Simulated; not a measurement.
Consider the redistribution: `NBO[SiH2]Cl` + `C[SiH2][SiH2][SeH]` → `NB[SiH2][SeH]` + `C[SiH2]O[SiH2]Cl`.

Isolated molecules relaxed with PBE0-D4/def2-TZVP; ΔE leaves out vibrations. CBS: MP2 limit from def2 TZ/QZ plus the TZ coupled-cluster correction, frozen cores. For Se outer-core shells are correlated without core-valence functions, which leaves a few kJ/mol of doubt a bond. Scalar relativity is left out up to krypton. Each species was taken in one conformer, which may not be the lowest.

```tsv
species	CCSD(T)/def2-TZVPP energy (Eh)
`NBO[SiH2]Cl`	-906.57143
`C[SiH2][SiH2][SeH]`	-3021.10204
`NB[SiH2][SeH]`	-2772.29739
`C[SiH2]O[SiH2]Cl`	-1155.36779
```

Task: Work out ΔE.

Result: ΔE = (-2772.29739) + (-1155.36779) − (-906.57143) − (-3021.10204) = 0.00829 Eh = +0.23 eV. CCSD(T)/CBS gives +0.21 eV.

Largest T1 diagnostic among the species: 0.012.

Wall times of runs on species here: PBE0-D4/def2-TZVP vibrational analysis (2 runs), 3.3 to 5.6 min each. They ran on 4 threads of Arm Neoverse N1 (where recorded). Some shared hosts; development build.
